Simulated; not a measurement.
Reactions of CH8ClNOSi2, SMILES `CO[SiH2]N[SiH2]Cl`.

Gas-phase electronic energies from the program, PBE0-D4/def2-TZVP geometries. CBS: MP2 limit from def2 TZ/QZ plus the TZ coupled-cluster correction, frozen cores. This one scheme is used for every species, atoms too. Functionals use def2-TZVPP. No spin–orbit coupling; open shells (•) take unrestricted orbitals. Spin–orbit coupling would lower the free atoms: a little for C, Cl, O, Si. One conformer a species, not always the lowest.

```json
{"reaction": "`CO[SiH2]N[SiH2]Cl` → `CO[SiH2]N` + `[SiH]Cl`", "r2SCAN-D4 (eV)": "2.93", "ωB97X-V (eV)": "2.88", "PBE0-D4 (eV)": "2.83", "ωB97M-V (eV)": "2.71"}
{"reaction": "`CO[SiH2]N[SiH2]Cl` → `[NH][SiH2]Cl`• + `CO[SiH2]`•", "r2SCAN-D4 (eV)": "4.98", "ωB97X-V (eV)": "5.29", "PBE0-D4 (eV)": "5.12", "ωB97M-V (eV)": "5.36"}
{"reaction": "`CO[SiH2]N[SiH2]Cl` + SiH₄ → `[SiH3][SiH2]N[SiH2]Cl` + CH₃OH", "r2SCAN-D4 (eV)": "1.16", "ωB97X-V (eV)": "1.19", "PBE0-D4 (eV)": "1.02", "ωB97M-V (eV)": "1.25"}
{"reaction": "`CO[SiH2]N[SiH2]Cl` + H₂O → `CO[SiH2]N[SiH2]O` + HCl", "r2SCAN-D4 (eV)": "0.06", "ωB97X-V (eV)": "0.06", "PBE0-D4 (eV)": "0.13", "ωB97M-V (eV)": "0.06"}
{"reaction": "`CO[SiH2]N[SiH2]Cl` → C• + Cl• + 8 H• + N• + O• + 2 Si•", "r2SCAN-D4 (eV)": "51.38", "ωB97X-V (eV)": "51.76", "PBE0-D4 (eV)": "51.08", "ωB97M-V (eV)": "51.68"}
{"reaction": "`CO[SiH2]N[SiH2]Cl` + `O[SiH2]N[SiH](O)O` → `CO[SiH2]N[SiH2]O` + `O[SiH](O)N[SiH2]Cl`", "r2SCAN-D4 (eV)": "0.07", "ωB97X-V (eV)": "0.08", "PBE0-D4 (eV)": "0.08", "ωB97M-V (eV)": "0.08"}
{"reaction": "`CO[SiH2]N[SiH2]Cl` + `C=C[SiH2]N` → `[SiH3]N[SiH2]Cl` + `C=C[SiH](N)OC`", "r2SCAN-D4 (eV)": "-0.04", "ωB97X-V (eV)": "-0.04", "PBE0-D4 (eV)": "-0.03", "ωB97M-V (eV)": "-0.04"}
{"reaction": "`CO[SiH2]N[SiH2]Cl` + `BC[SiH3]` → `B[SiH2]OC` + `[SiH3]CN[SiH2]Cl`", "r2SCAN-D4 (eV)": "2.25", "ωB97X-V (eV)": "2.15", "PBE0-D4 (eV)": "2.15", "ωB97M-V (eV)": "2.26"}
{"reaction": "`CO[SiH2]N[SiH2]Cl` + `FCS` → `FCS[SiH2]Cl` + `CO[SiH2]N`", "r2SCAN-D4 (eV)": "0.11", "ωB97X-V (eV)": "0.15", "PBE0-D4 (eV)": "0.09", "ωB97M-V (eV)": "0.15"}
```

(1) Give the CCSD(T)/CBS values in the same order. (An estimate is asked.)

Largest T1 diagnostic: 0.015, for `CO[SiH2]`•.

Results:

(1) The calculation gave: 2.80, 5.40, 1.20, 0.09, 51.58, 0.08, -0.04, 2.24, 0.15 eV.

Wall-clock times of runs on species here (2 to 15 atoms): PBE0-D4/def2-TZVPP single point (21 runs), 0.2 to 21 s each on 2 to 4 threads, plus one NVIDIA H100 GPU for 5 of the runs; B97M-V/def2-TZVPP single point (13 runs), 0.55 to 21 s each on 2 to 4 threads; CCSD(T)/def2-TZVPP single point (21 runs), 0.25 s to 8.8 min each on 2 to 4 threads, plus one NVIDIA H100 GPU for 6 of the runs; PBE0-D4/def2-TZVP vibrational analysis (13 runs), 0.8 s to 6.3 min each on 2 to 4 threads. They ran on various AMD EPYC and Arm Neoverse processors (where recorded). Some hosts and some GPUs were shared, so the times are rough. The program was a development build.
